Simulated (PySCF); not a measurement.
A PySCF script (with the pyscf-properties extension) for the NMR shieldings of SMILES C[C@@H]1[C@H](C#N)CN1[SiH2]P, C5H11N2PSi, on a GFN2-xTB geometry:

```python
import basis_set_exchange as bse
import numpy as np
from pyscf import gto, dft
from pyscf.prop import nmr

atoms = """
C    -1.333038    0.869905   -0.931293
C    -0.423155   -0.344328   -0.873915
C    -1.050378   -1.620138   -0.250918
C    -2.449556   -1.569119    0.053061
N    -3.563094   -1.522162    0.309893
C    -0.096048   -1.392103    0.937385
N     0.562139   -0.330469    0.202079
Si    1.621418    0.886084    0.764187
P     2.187602    2.029020   -1.076777
H    -2.132884    0.707760   -1.650662
H    -1.773000    1.060218    0.045446
H    -0.754695    1.740809   -1.233442
H     0.039939   -0.510234   -1.854083
H    -0.835540   -2.529895   -0.814733
H    -0.597059   -1.056247    1.851056
H     0.562115   -2.228695    1.181959
H     1.051095    1.859448    1.713928
H     2.713927    0.164389    1.427828
H     3.206065    2.721887   -0.454849
H     3.059001    1.074548   -1.566156
"""
names = dict.fromkeys(["C", "N", "Si", "P", "H"], "pcSseg-1")
basis = {el: gto.basis.parse(bse.get_basis(n, elements=[el], fmt="nwchem")) for el, n in names.items()}
mol = gto.M(atom=atoms, basis=basis, charge=0, verbose=0)
mf = dft.RKS(mol, xc="PBE0")
mf.grids.level = 2
mf.grids.alignment = dft.numint.BLKSIZE   # the property module wants whole blocks of grid points
mf.conv_tol = 1e-9
mf.kernel()

calc = nmr.RKS(mf)   # GIAO
C = mf.mo_coeff
Co = C[:, mf.mo_occ > 0]
resp = mf.gen_response(singlet=True, hermi=2)
def vind(x):   # induced exchange potential for any number of trial vectors
    d = np.einsum("pi,xij,qj->xpq", C, 2 * x.reshape(-1, C.shape[1], Co.shape[1]), Co, optimize=True)
    return np.einsum("xpq,pi,qj->xij", resp(d - d.transpose(0, 2, 1)), C, Co, optimize=True).ravel()
mo1, _ = nmr.rhf.solve_mo1(calc, with_cphf=vind)
sigma = calc.kernel(mo1)
for i, s in enumerate(sigma):   # ppm
    print("%2d %-2s %9.2f" % (i, mol.atom_pure_symbol(i), np.trace(s) / 3))
```

Question: What are the results?

Answer: 
```
 0 C     164.05
 1 C     127.38
 2 C     162.53
 3 C      63.03
 4 N     -40.27
 5 C     133.55
 6 N     241.46
 7 Si    390.62
 8 P     628.32
 9 H      30.42
10 H      30.00
11 H      29.40
12 H      27.57
13 H      28.33
14 H      27.86
15 H      27.71
16 H      26.62
17 H      26.62
18 H      30.88
19 H      30.56
```

These numbers come from an equivalent density-fitted implementation of the same equations, which agrees with the script to about 0.01 ppm for H and up to a few tenths of a ppm for heavy atoms, so last digits may differ.

Question: Turn these shieldings into chemical shifts. References, each an isolated molecule treated in the same way: TMS for ¹³C (186.93 ppm) and ²⁹Si (349.16 ppm) and ¹H (31.72 ppm); ¹⁵N (267.73 ppm) vs NH3; ³¹P (318.38 ppm) against H3PO4.

Answer: Averaging equivalent atoms: C 3: 123.9; C 1: 59.5; C 5: 53.4; C 2: 24.4; C 0: 22.9; N 4: 308.0; N 6: 26.3; Si 7: -41.5; P 8: -309.9; H 17: 5.10; H 16: 5.09; H 12: 4.15; H 15: 4.01; H 14: 3.85; H 13: 3.39; H 9/10/11: 1.78; H 18/19: 1.00 ppm. Experimental scales use liquid or dissolved standards, which lie at an offset from isolated NH3 (liquid NH3: subtract about 20 ppm) and H3PO4. Unscaled 15N shifts of sp2 nitrogen come out 20 to 40 ppm too high even then.

Size and cost of the density-fitted run: 222 basis functions, 85 s wall time on 1 thread of an Arm Neoverse N1, shared host; peak memory 0.93 GiB.
